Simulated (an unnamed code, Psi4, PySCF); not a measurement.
C$_{3}$H$_{7}$O, charge +1, singlet, geometry from GFN2-xTB. Base run: CCSD(T)/STO-3G in PySCF.

The PySCF input:
```python
from pyscf import gto, scf, cc

mol = gto.Mole()
mol.atom = '''
    O    -0.121965   -0.119431    1.327998
    C    -0.007982   -0.010990    0.068806
    C     0.073735    1.283612   -0.602300
    C     0.048491   -1.253400   -0.695854
    H    -0.322808    2.104262   -0.004943
    H     0.332738   -2.096634   -0.068232
    H    -0.402342    1.262464   -1.581957
    H     1.130510    1.502235   -0.797786
    H     0.692597   -1.168454   -1.569355
    H    -0.955880   -1.466878   -1.079958
    H    -0.184562    0.703124    1.854335
'''
mol.basis = 'sto-3g'
mol.charge = 1
mol.spin = 0
mol.verbose = 3
mol.build()

mf = scf.RHF(mol)
mf.kernel()

mycc = cc.CCSD(mf)
mycc.kernel()
et = mycc.ccsd_t()
print('E(CCSD(T)) = %.10f' % (mycc.e_tot + et))
```

The same geometry, method and basis name were run in the unnamed code and Psi4 and PySCF, at each program's defaults and at the settings that a row names. The base is PySCF at its defaults. Differences at the defaults can come from grids, fitting, cores and function types together.

```json
[
 {"code and settings": "PySCF, defaults (exact integrals, spherical functions, all electrons correlated)", "ΔE vs base (µEh)": "0.0", "basis functions": "27", "E (Eh)": "-190.19150", "SCF cycles": "9"},
 {"code and settings": "Psi4, defaults (exact integrals, spherical functions, all electrons correlated)", "ΔE vs base (µEh)": "0.1", "basis functions": "27", "E (Eh)": "-190.19150", "SCF cycles": "11"},
 {"code and settings": "unnamed code, defaults (factorised integrals, spherical functions, frozen core)", "ΔE vs base (µEh)": "1442", "basis functions": "27", "E (Eh)": "-190.19006", "SCF cycles": "-"},
 {"code and settings": "PySCF, frozen core", "ΔE vs base (µEh)": "1426", "basis functions": "27", "E (Eh)": "-190.19007", "SCF cycles": "9"},
 {"code and settings": "Psi4, exact integrals, spherical functions, frozen core", "ΔE vs base (µEh)": "1426", "basis functions": "27", "E (Eh)": "-190.19007", "SCF cycles": "11"},
 {"code and settings": "unnamed code, high accuracy, frozen core", "ΔE vs base (µEh)": "1426", "basis functions": "27", "E (Eh)": "-190.19007", "SCF cycles": "-"}
]
```
